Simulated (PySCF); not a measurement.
Choosing a molecule for a target property.

Each SMILES stands for a single optimised conformer of the isolated species, non-relativistic unless stated. Electronic properties by PySCF.

Dipoles, sizes and rotational constants follow the conformer. The torsions of the flexible species, by atom-mapped SMILES:
- `[CH3:1][CH2:2][CH2:3][CH2:4][CH2:5][F:6]`: C1–C2–C3–C4 179°, C2–C3–C4–C5 176°, C3–C4–C5–F6 -66°
- `[CH3:1][S:2][CH2:3][S:4][SiH2:5][O:6][SiH3:7]`: C1–S2–C3–S4 -64°, S2–C3–S4–Si5 -51°, C3–S4–Si5–O6 -163°, S4–Si5–O6–Si7 175°

(1) Wanted: HOMO–LUMO gap between 8.3 eV and 13 eV (CAM-B3LYP/def2-SVPD) and lowest triplet excitation (Tamm–Dancoff) above 7 eV (TDA CAM-B3LYP/def2-SVPD), at GFN2-xTB geometries. Which candidate meets both?
A. `F[Si](F)(F)F`
B. `C=CC#C[SiH2]C`
C. `CSCS[SiH2]O[SiH3]`
D. `C(CCCC)F`

(2) Wanted: electronic spatial extent ⟨r²⟩ about the centre of nuclear charge above 2000 bohr² (CAM-B3LYP/def2-SVPD) and static isotropic polarisability above 80 au (CAM-B3LYP/def2-SVPD), at GFN2-xTB geometries. Which candidate meets both?
A. `F[Si](F)(F)F`
B. `CSCS[SiH2]O[SiH3]`
C. `C(CCCC)F`
D. `C=CC#C[SiH2]C`

Answers

(1) D. Computed values:
```csv
species,HOMO–LUMO gap,lowest triplet excitation (Tamm–Dancoff)
C=CC#C[SiH2]C,8.23 eV,3.37 eV
CSCS[SiH2]O[SiH3],8.37 eV,4.79 eV
C(CCCC)F,11.76 eV,8.63 eV
F[Si](F)(F)F,14.85 eV,10.80 eV
```

(2) B. Computed values:
```
          species  electronic spatial extent ⟨r²⟩ about the centre of nuclear charge  static isotropic polarisability
     F[Si](F)(F)F                                                          389 bohr²                          22.5 au
         C(CCCC)F                                                          945 bohr²                          63.5 au
    C=CC#C[SiH2]C                                                         1226 bohr²                          91.8 au
CSCS[SiH2]O[SiH3]                                                         2419 bohr²                         119.2 au
```

Run times: 4 timed runs behind this (TDDFT CAM-B3LYP/def2-SVPD; inputs of 5 to 17 atoms) took 8.4 s to 2.2 min of wall time each, on one thread of Arm Neoverse N1 or Intel Xeon at 2.5 GHz (where recorded). Some hosts were shared with other jobs, which can slow a run.
